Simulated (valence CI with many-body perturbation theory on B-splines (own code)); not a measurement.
# E1 line list for Mc34+

Level of theory: valence CI with perturbative core correlation (CI+MBPT): three valence electrons over a frozen Dirac-Fock core [Xe] 4f14 5d10, a basis of 7 s, 7 p, 7 d, 7 f, 4 g, 2 h functions for each j, with the one-electron correlation potential Σ1 (screened to all orders), the two-electron term Σ2, the three-electron term Σ3, Breit, model QED; selected single and double excitations, second order for the rest, scaled by the run's own slope (own B-spline code, finite nucleus).

The last digits are not significant, and no measured levels were compared; by estimate large intervals hold to a few tenths of a per cent, small ones and those within an open d or f shell to about a per cent. Excitations out of the core, of the other parity, are not computed and may begin above about 173 eV (a cautious bound); beyond it only levels of the ground parity were kept, without lifetimes. The start configuration was taken from a lighter ion of the sequence.

Lines 51 to 100 of 578 in falling wavelength, among levels below 1392500 cm⁻¹, chosen from the strongest by gf and those to the six lowest levels. Wavelengths and rates use the calculated energies. Electric multipoles are in the length gauge, E1 and E2 with the static RPA response of the core. Weak lines are less certain than strong ones. Lines between different terms over intervals too small for the method are left out, as are lines whose strength nearly cancels.

Levels are named by their leading jj configuration (3d3/2^4 stands for four electrons in 3d with j = 3/2), which in mixed levels can hold well under half, so a name can repeat and another be missing. Letters in brackets count levels of one name in rising energy.

| λ vac (nm) | Upper | Lower | A (s⁻¹) | log gf | Branch % |
| --- | --- | --- | --- | --- | --- |
| 33.39 | (5f5/2 5f7/2 6s) J=7/2 [b] | (5f5/2^3) J=9/2 | 1.05e+06 | -3.85 | 53.7 |
| 33.33 | (5f5/2 5f7/2 6s) J=3/2 [b] | (5f5/2^3) J=3/2 | 1.35e+06 | -4.05 | 30.4 |
| 33.23 | (5f7/2^2 6s) J=5/2 | (5f5/2^2 5f7/2) J=5/2 [a] | 4.42e+05 | -4.36 | 17.0 |
| 32.29 | (5f5/2 5f7/2 6s) J=1/2 | (5f5/2^3) J=3/2 | 9.33e+05 | -4.54 | 19.9 |
| 32.23 | (5f7/2^2 6s) J=3/2 | (5f5/2^2 5f7/2) J=5/2 [a] | 4.12e+05 | -4.59 | 8.4 |
| 32.23 | (5f7/2^2 6s) J=11/2 | (5f5/2^2 5f7/2) J=11/2 [a] | 2.16e+05 | -4.39 | 7.5 |
| 31.23 | (5f5/2 5f7/2 6s) J=11/2 [b] | (5f5/2^3) J=9/2 | 9.02e+04 | -4.80 | 7.1 |
| 30.03 | (5f5/2^2 6p1/2) J=9/2 | (5f5/2 5f7/2 6s) J=7/2 [b] | 1.50e+07 | -2.69 | 0.1 |
| 29.62 | (5f5/2 6s 6p1/2) J=7/2 | (5f7/2 6s^2) J=7/2 | 2.87e+07 | -2.52 | 0.3 |
| 29.56 | (5f5/2 5f7/2 6p1/2) J=9/2 [a] | (5f7/2^2 6s) J=7/2 | 1.37e+07 | -2.75 | 0.1 |
| 29.55 | (5f5/2^2 6p1/2) J=9/2 | (5f5/2 5f7/2 6s) J=9/2 [b] | 4.44e+07 | -2.24 | 0.2 |
| 29.55 | (5f5/2 5f7/2 6p1/2) J=11/2 [a] | (5f7/2^2 6s) J=11/2 | 4.45e+07 | -2.16 | 0.2 |
| 29.50 | (5f5/2 5f7/2 6p1/2) J=9/2 [a] | (5f7/2^2 6s) J=11/2 | 3.47e+07 | -2.34 | 0.2 |
| 29.29 | (5f7/2^2 6s) J=7/2 | (5f5/2^3) J=5/2 | 5.79e+02 | -7.23 | 0.0 |
| 28.79 | (5f5/2 5f7/2 6p1/2) J=5/2 [a] | (5f7/2^2 6s) J=7/2 | 6.25e+07 | -2.33 | 0.3 |
| 28.56 | (5f5/2^2 6p1/2) J=9/2 | (5f5/2 5f7/2 6s) J=9/2 [a] | 4.39e+07 | -2.27 | 0.2 |
| 28.49 | (5f5/2^2 6p1/2) J=3/2 | (5f5/2 5f7/2 6s) J=5/2 [b] | 4.77e+07 | -2.63 | 0.2 |
| 28.41 | (5f5/2 5f7/2 6p1/2) J=1/2 | (5f7/2^2 6s) J=3/2 | 8.86e+07 | -2.67 | 0.4 |
| 28.26 | (5f5/2 5f7/2 6p1/2) J=5/2 [b] | (5f7/2^2 6s) J=3/2 | 2.89e+07 | -2.68 | 0.1 |
| 28.23 | (5f5/2 5f7/2 6p1/2) J=9/2 [b] | (5f7/2^2 6s) J=7/2 | 1.90e+07 | -2.64 | 0.1 |
| 28.01 | (5f7/2^2 6s) J=5/2 | (5f5/2^3) J=5/2 | 8.33e+03 | -6.23 | 0.3 |
| 27.84 | (5f5/2^2 6p1/2) J=7/2 | (5f5/2 5f7/2 6s) J=9/2 [b] | 6.31e+07 | -2.23 | 0.3 |
| 27.80 | (5f5/2 5f7/2 6p1/2) J=7/2 [b] | (5f7/2^2 6s) J=7/2 | 3.15e+07 | -2.54 | 0.1 |
| 27.78 | (5f5/2^2 6p1/2) J=5/2 | (5f5/2 5f7/2 6s) J=5/2 [a] | 5.85e+07 | -2.39 | 0.3 |
| 27.30 | (5f7/2^2 6s) J=3/2 | (5f5/2^3) J=5/2 | 1.14e+05 | -5.29 | 2.3 |
| 27.12 | (5f5/2^2 6p1/2) J=1/2 | (5f5/2 5f7/2 6s) J=1/2 | 2.14e+08 | -2.33 | 1.0 |
| 26.95 | (5f5/2^2 6p1/2) J=7/2 | (5f5/2 5f7/2 6s) J=9/2 [a] | 5.15e+07 | -2.35 | 0.2 |
| 26.93 | (5f5/2 6p1/2^2) J=5/2 | (5f7/2 6s 6p1/2) J=7/2 [b] | 4.48e+07 | -2.53 | 0.1 |
| 26.91 | (5f5/2 5f7/2 6p1/2) J=13/2 | (5f7/2^2 6s) J=11/2 | 1.94e+07 | -2.53 | 0.1 |
| 26.89 | (5f5/2^2 6p1/2) J=3/2 | (5f5/2 5f7/2 6s) J=5/2 [a] | 1.12e+08 | -2.31 | 0.5 |
| 26.88 | (5f5/2 6p1/2^2) J=5/2 | (5f7/2 6s 6p1/2) J=5/2 | 7.06e+07 | -2.34 | 0.1 |
| 26.58 | (5f7/2^2 6s) J=5/2 | (5f5/2^3) J=3/2 | 5.08e+03 | -6.49 | 0.2 |
| 26.50 | (5f7/2^2 6s) J=9/2 | (5f5/2^3) J=9/2 | 2.29e+04 | -5.62 | 2.3 |
| 26.39 | (5f5/2 5f7/2 6p1/2) J=11/2 [b] | (5f7/2^2 6s) J=11/2 | 3.08e+07 | -2.41 | 0.1 |
| 25.99 | (5f5/2 5f7/2 6p1/2) J=13/2 | (5f7/2^2 6s) J=13/2 | 6.81e+07 | -2.02 | 0.3 |
| 25.93 | (5f7/2^2 6s) J=3/2 | (5f5/2^3) J=3/2 | 3.15e+04 | -5.90 | 0.6 |
| 25.74 | (5f7/2^2 6s) J=11/2 | (5f5/2^3) J=9/2 | 2.32e+03 | -6.56 | 0.1 |
| 25.69 | (5f7/2^2 6s) J=7/2 | (5f5/2^3) J=9/2 | 1.07e+03 | -7.07 | 0.0 |
| 25.17 | (5f5/2 6s 6p1/2) J=5/2 [a] | (5f5/2 6s^2) J=5/2 | 7.33e+08 | -1.38 | 89.6 |
| 24.81 | (5f7/2 6s 6p1/2) J=7/2 [a] | (5f7/2 6s^2) J=7/2 | 5.59e+08 | -1.38 | 80.7 |
| 24.69 | (5f5/2 6p1/2^2) J=5/2 | (5f7/2 6s 6p1/2) J=7/2 [a] | 4.39e+07 | -2.62 | 0.1 |
| 24.55 | (5f5/2 5f7/2 6p1/2) J=9/2 [a] | (5f5/2 5f7/2 6s) J=11/2 [b] | 2.02e+08 | -1.74 | 1.0 |
| 24.51 | (5f5/2 5f7/2 6p1/2) J=5/2 [a] | (5f5/2 5f7/2 6s) J=3/2 [b] | 4.16e+08 | -1.65 | 2.0 |
| 24.14 | (5f5/2 5f7/2 6p1/2) J=11/2 [a] | (5f5/2 5f7/2 6s) J=13/2 | 2.17e+08 | -1.64 | 1.1 |
| 24.01 | (5f5/2 5f7/2 6p1/2) J=7/2 [a] | (5f5/2 5f7/2 6s) J=5/2 [b] | 6.33e+08 | -1.36 | 3.1 |
| 23.87 | (5f5/2 5f7/2 6p1/2) J=3/2 [a] | (5f5/2 5f7/2 6s) J=1/2 | 1.18e+09 | -1.39 | 5.8 |
| 23.74 | (5f5/2 5f7/2 6p1/2) J=5/2 [a] | (5f5/2 5f7/2 6s) J=3/2 [a] | 5.14e+08 | -1.58 | 2.5 |
| 23.62 | (5f5/2 5f7/2 6p1/2) J=9/2 [b] | (5f5/2 5f7/2 6s) J=11/2 [b] | 4.92e+07 | -2.39 | 0.2 |
| 23.50 | (5f5/2 6s 6p1/2) J=7/2 | (5f5/2 6s^2) J=5/2 | 9.23e+09 | -0.21 | 91.6 |
| 23.37 | (5f5/2 5f7/2 6p1/2) J=1/2 | (5f5/2 5f7/2 6s) J=1/2 | 2.28e+09 | -1.43 | 11.3 |

The run behind this took 96 s on one thread of Intel Xeon at 2.3 GHz. The host was shared, so the time is rough.
